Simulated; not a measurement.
`CS[SiH2][SiH2]N` + CH₃OH → `CO[SiH2][SiH2]N` + CH₃SH  (ligand exchange at the Si–S bond)

Isolated molecules relaxed with PBE0-D4/def2-TZVP; ΔE leaves out vibrations. CBS: MP2 limit from def2 TZ/QZ plus the TZ coupled-cluster correction, frozen cores. This one scheme is used for every species. Functionals use def2-TZVPP. One conformer a species, not always the lowest.

`CS[SiH2][SiH2]N`:

```xyz
14

C    -0.975    1.789   -0.843
S     0.433    1.027   -1.699
Si    1.554    0.350   -0.004
Si    0.221   -1.184    1.165
N    -0.568   -2.072   -0.072
H    -1.640    2.177   -1.614
H    -1.519    1.060   -0.242
H    -0.647    2.616   -0.212
H     1.967    1.503    0.846
H     2.767   -0.285   -0.584
H     1.031   -2.086    2.031
H    -0.692   -0.444    2.094
H    -0.698   -1.646   -0.976
H    -1.233   -2.804    0.109
```

CH₃OH:

```xyz
6

C     0.122    0.289    0.168
O     0.179   -0.991   -0.419
H     1.122    0.514    0.541
H    -0.574    0.331    1.015
H    -0.156    1.068   -0.553
H    -0.693   -1.212   -0.753
```

`CO[SiH2][SiH2]N`:

```xyz
14

C     0.724   -0.648   -1.939
O     1.301    0.471   -1.306
Si    1.275    0.671    0.330
Si   -0.904    0.815    1.197
N    -1.692   -0.709    0.969
H     0.797   -0.504   -3.019
H     1.256   -1.571   -1.676
H    -0.332   -0.767   -1.670
H     2.036    1.916    0.604
H     1.976   -0.472    0.998
H    -0.810    1.285    2.618
H    -1.711    1.833    0.469
H    -2.685   -0.775    1.136
H    -1.231   -1.546    1.291
```

CH₃SH:

Cartesian coordinates in Å:
```
C -0.114 -0.456 0.144
S 0.796 1.103 0.206
H -1.176 -0.306 0.331
H 0.295 -1.077 0.941
H 0.034 -0.968 -0.806
H 0.165 1.704 -0.815
```

```csv
level,ΔE (kJ/mol)
ωB97M-V,-20.8
MP2/CBS(def2),-13.8
```

What does CCSD(T)/CBS give? (Estimate.)

The calculation gave: -18.2 kJ/mol. The listed levels differ from it by -2.6, 4.4 kJ/mol.

Largest T1 diagnostic among the species: 0.011.

In def2-TZVPP, CCSD(T) changes the Hartree–Fock value by +17.8 kJ/mol (the triples alone add +3.6 kJ/mol) and MP2 changes it by +22.1 kJ/mol. The D4 term adds +7.6 kJ/mol with B3LYP and +4.1 kJ/mol with PBE0; it sums over pairs of atoms, weighted by their polarisabilities, and B3LYP, whose exchange is more repulsive, gets the larger term.

B3LYP here is the variant with VWN-RPA as its local correlation; programs differ in this.

CCSD(T)/CBS has its own doubt, a few kJ/mol and more with outer-core shells, so smaller differences from it don't rank the levels.

Wall-clock times of runs on species here (6 to 14 atoms): PBE0-D4/def2-TZVPP single point (4 runs), 0.35 to 3.3 s each on 2 to 4 threads, plus one NVIDIA H100 GPU for one of the runs; wB97M-V/def2-TZVPP single point (4 runs), 1.1 to 9.5 s each on 2 to 4 threads, plus one NVIDIA H100 GPU for one of the runs; CCSD(T)/def2-TZVPP single point (4 runs), 1.4 s to 6.6 min each on 2 to 4 threads, plus one NVIDIA H100 GPU for one of the runs; PBE0-D4/def2-TZVP relaxation (4 runs), 2.7 to 92 s each on 2 to 4 threads, plus one NVIDIA H100 GPU for one of the runs. They ran on various AMD EPYC and Intel Xeon processors (where recorded). Some hosts and some GPUs were shared, and the program was a development build.
